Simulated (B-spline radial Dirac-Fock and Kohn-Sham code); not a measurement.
# The N4-O23O23 Auger spectrum of Cm

System: the free curium atom in the configuration [Rn] 5f8 7s2 (an excited configuration).

Input of the calculation (task.json; shells as n, l, electrons):

```json
{"items": [{
  "Z": 96,
  "q": 0,
  "cfg": [[1, 0, 2], [2, 0, 2], [2, 1, 6], [3, 0, 2], [3, 1, 6], [3, 2, 10], [4, 0, 2], [4, 1, 6], [4, 2, 10], [4, 3, 14], [5, 0, 2], [5, 1, 6], [5, 2, 10], [5, 3, 8], [6, 0, 2], [6, 1, 6], [7, 0, 2]],
  "A": 247,
  "rrms": 5.8153,
  "do": ["binding", "quiet", "double"]
}]}
```

Run with: `python xray_run.py task.json out`

Calculated with a radial finite-basis atomic code, using Dirac-Fock energy differences between relaxed states, corrected for Breit and QED terms. The two-hole levels come from diagonalising the Coulomb interaction among the jj configurations; intensities are independent-particle Coulomb rates. Kinetic energies are from the vacuum level. The model has no electron correlation. Open outer shells are spectators and are not coupled to the holes.

| kinetic energy (eV) | J | leading jj holes (weight) | leading LS term (weight) |
| --- | --- | --- | --- |
| 271.5 | 0 | O2O2 (1.00) | ³P0 (0.63) |
| 345.5 | 2 | O2O3 (1.00) | ¹D2 (0.69) |
| 348.4 | 1 | O2O3 (1.00) | ³P1 (1.00) |
| 414.2 | 0 | O3O3 (1.00) | ¹S0 (0.63) |
| 420.0 | 2 | O3O3 (1.00) | ³P2 (0.69) |

The intensity is shared as follows: 345.5 eV 63.5 %, 420.0 eV 18.3 %, 271.5 eV 15.9 %, 348.4 eV 1.2 %, 414.2 eV 1.1 %.

The strongest line, by its leading LS label ¹D2, lies at 345.5 eV. The mean weight of the leading component is 1.00 in jj and 0.73 in LS coupling, so jj labels describe these levels better.
